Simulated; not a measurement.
Results of a calculation; reference values are marked as such.
Np II, configuration [Rn] 5f4 6d1 7s1.

Code: a radial shooting solver on a logarithmic mesh with Libxc functionals. Model: scalar-relativistic Kohn-Sham, BLYP, spin-polarised, spherical densities, point nucleus; open shells are filled with parallel spins first (spin-orbit coupling, left out, can overturn this in heavy ions).

Energy parts (eV):
part                       energy
total                  -782829.95
kinetic                 926382.76
electron-nucleus      -1986229.04
Hartree                 290142.56
exchange-correlation    -13126.24

Orbitals (lengths in bohr, moments of r in powers of bohr):
[
 {"orbital": "1s up", "occ.": "1", "eigenvalue (eV)": "-119245.8", "<1/r>": "125.5", "<r^4>": "1.840e-07"},
 {"orbital": "1s down", "occ.": "1", "eigenvalue (eV)": "-119245.8", "<1/r>": "125.5", "<r^4>": "1.840e-07"},
 {"orbital": "2s up", "occ.": "1", "eigenvalue (eV)": "-22393.76", "<1/r>": "29.57", "<r^4>": "0.00002509"},
 {"orbital": "2s down", "occ.": "1", "eigenvalue (eV)": "-22393.74", "<1/r>": "29.57", "<r^4>": "0.00002509"},
 {"orbital": "2p up", "occ.": "3", "eigenvalue (eV)": "-18519.72", "<1/r>": "24.49", "<r^4>": "0.00002316"},
 {"orbital": "2p down", "occ.": "3", "eigenvalue (eV)": "-18519.69", "<1/r>": "24.49", "<r^4>": "0.00002316"},
 {"orbital": "3s up", "occ.": "1", "eigenvalue (eV)": "-5679.224", "<1/r>": "10.88", "<r^4>": "0.0008849"},
 {"orbital": "3s down", "occ.": "1", "eigenvalue (eV)": "-5678.841", "<1/r>": "10.88", "<r^4>": "0.0008849"},
 {"orbital": "3p up", "occ.": "3", "eigenvalue (eV)": "-4607.473", "<1/r>": "9.458", "<r^4>": "0.001067"},
 {"orbital": "3p down", "occ.": "3", "eigenvalue (eV)": "-4607.073", "<1/r>": "9.458", "<r^4>": "0.001067"},
 {"orbital": "3d up", "occ.": "5", "eigenvalue (eV)": "-3696.950", "<1/r>": "8.764", "<r^4>": "0.0008247"},
 {"orbital": "3d down", "occ.": "5", "eigenvalue (eV)": "-3696.632", "<1/r>": "8.765", "<r^4>": "0.0008246"},
 {"orbital": "4s up", "occ.": "1", "eigenvalue (eV)": "-1461.619", "<1/r>": "4.751", "<r^4>": "0.01780"},
 {"orbital": "4s down", "occ.": "1", "eigenvalue (eV)": "-1461.350", "<1/r>": "4.750", "<r^4>": "0.01780"},
 {"orbital": "4p up", "occ.": "3", "eigenvalue (eV)": "-1111.912", "<1/r>": "4.163", "<r^4>": "0.02491"},
 {"orbital": "4p down", "occ.": "3", "eigenvalue (eV)": "-1111.684", "<1/r>": "4.162", "<r^4>": "0.02490"},
 {"orbital": "4d up", "occ.": "5", "eigenvalue (eV)": "-766.5824", "<1/r>": "3.760", "<r^4>": "0.03123"},
 {"orbital": "4d down", "occ.": "5", "eigenvalue (eV)": "-766.3324", "<1/r>": "3.760", "<r^4>": "0.03120"},
 {"orbital": "4f up", "occ.": "7", "eigenvalue (eV)": "-402.5131", "<1/r>": "3.418", "<r^4>": "0.03543"},
 {"orbital": "4f down", "occ.": "7", "eigenvalue (eV)": "-402.1277", "<1/r>": "3.418", "<r^4>": "0.03534"},
 {"orbital": "5s up", "occ.": "1", "eigenvalue (eV)": "-332.2431", "<1/r>": "2.148", "<r^4>": "0.3177"},
 {"orbital": "5s down", "occ.": "1", "eigenvalue (eV)": "-330.9438", "<1/r>": "2.153", "<r^4>": "0.3155"},
 {"orbital": "5p up", "occ.": "3", "eigenvalue (eV)": "-223.7184", "<1/r>": "1.848", "<r^4>": "0.5273"},
 {"orbital": "5p down", "occ.": "3", "eigenvalue (eV)": "-222.0077", "<1/r>": "1.853", "<r^4>": "0.5229"},
 {"orbital": "5d up", "occ.": "5", "eigenvalue (eV)": "-111.2140", "<1/r>": "1.535", "<r^4>": "1.078"},
 {"orbital": "5d down", "occ.": "5", "eigenvalue (eV)": "-109.0863", "<1/r>": "1.540", "<r^4>": "1.069"},
 {"orbital": "6s up", "occ.": "1", "eigenvalue (eV)": "-56.7603", "<1/r>": "0.9210", "<r^4>": "7.551"},
 {"orbital": "6s down", "occ.": "1", "eigenvalue (eV)": "-54.4383", "<1/r>": "0.9165", "<r^4>": "7.696"},
 {"orbital": "6p up", "occ.": "3", "eigenvalue (eV)": "-30.6233", "<1/r>": "0.7287", "<r^4>": "18.80"},
 {"orbital": "6p down", "occ.": "3", "eigenvalue (eV)": "-28.6437", "<1/r>": "0.7219", "<r^4>": "19.54"},
 {"orbital": "5f up", "occ.": "4", "eigenvalue (eV)": "-10.9831", "<1/r>": "0.9648", "<r^4>": "13.14"},
 {"orbital": "7s up", "occ.": "1", "eigenvalue (eV)": "-9.8139", "<1/r>": "0.3432", "<r^4>": "322.5"},
 {"orbital": "7s down", "occ.": "0", "eigenvalue (eV)": "-8.7038", "<1/r>": "0.3336", "<r^4>": "367.2"},
 {"orbital": "5f down", "occ.": "0", "eigenvalue (eV)": "-8.6958", "<1/r>": "0.9539", "<r^4>": "15.66"},
 {"orbital": "6d up", "occ.": "1", "eigenvalue (eV)": "-8.2585", "<1/r>": "0.4407", "<r^4>": "162.1"},
 {"orbital": "6d down", "occ.": "0", "eigenvalue (eV)": "-6.9054", "<1/r>": "0.4248", "<r^4>": "199.2"}
]

The highest occupied level is 6d up at -8.258 eV. The configuration is held as typed, so some empty levels lie below it. For comparison, the ionisation energy in NIST's Atomic Spectra Database is 11.5 eV (semi-empirical). In exact Kohn-Sham theory the highest level is minus the ionisation energy, but local and semilocal functionals leave it too shallow, through self-interaction and a potential that decays too fast; potentials with the right tail come closer.

Run time: the calculation behind this took 0.38 s of wall time on one thread (processor not recorded).
